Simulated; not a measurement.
Initial-state core-level shifts of the actinium ion Ac+ when its valence configuration changes from [Rn] 7s2. Method: Dirac Kohn-Sham, PBE, spin-unpolarised, spherical densities, finite nucleus; open shells fill j = l - 1/2 first; Fermi nuclear charge, rms radius 5.6697 fm; computed with a radial shooting solver on a logarithmic mesh with Libxc functionals. Shifts are changes of the shell-averaged eigenvalues in eV (positive: less bound); the change of the density at the nucleus, which sets a Mossbauer isomer shift, is in e/bohr^3, on a base of 4.846e+06.

valence	2s	4s	5s	6p	density at nucleus
7s1.5 7p0.5	-0.480	-0.482	-0.479	-0.440	-61.3
7p2	-1.882	-1.889	-1.877	-1.708	-252.2
5f0.5 7s1.5	+2.570	+2.684	+2.672	+1.565	-120.3
5f2	+6.651	+6.982	+7.003	+4.128	-373.4
6d1 7s1	+1.505	+1.483	+1.469	+1.255	-160.2
6d0.5 7s1.5	+0.768	+0.756	+0.748	+0.634	-82.2
7s1 7p1	-0.954	-0.958	-0.951	-0.871	-123.9
5f1 7s1	+4.602	+4.809	+4.801	+2.855	-220.7

Timing: 9 timed runs behind this took 0.24 to 0.35 s of wall time each (median 0.26 s), on one thread (processor not recorded).
